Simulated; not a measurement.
Values are calculated unless marked as measured or tabulated.
Correlation energies from several functionals, in hartree. Species: Mo [Kr] 4d5 5s1; N4+ [He] 2s1. Level of theory: non-relativistic Kohn-Sham, PBE, spin-polarised, spherical densities, point nucleus (a radial shooting solver on a logarithmic mesh with Libxc functionals). Every spin shell is full or empty, so the densities are truly spherical. Functionals are evaluated on that one density, not self-consistently.

PW92: Mo -3.8153; N4+ -0.21464
VWN5: Mo -3.8329; N4+ -0.21566
Chachiyo: Mo -3.7593; N4+ -0.21101
PBE: Mo -2.0813; N4+ -0.056983
P86: Mo -2.3625; N4+ -0.065780
PW91: Mo -2.2553; N4+ -0.069551
AM05: Mo -3.5428; N4+ -0.18788
OP (B88): Mo -1.9303; N4+ -0.078163
TPSS: Mo -2.0780; N4+ -0.055198
revTPSS: Mo -2.1056; N4+ -0.057730
r2SCAN: Mo -2.1040; N4+ -0.056094
B95: Mo -2.5043; N4+ -0.077260
Tao-Mo: Mo -1.9983; N4+ -0.039802

Cost: of two timed runs behind this, the shorter took 0.05 s of wall time and the longer 0.14 s, on one thread (processor not recorded).
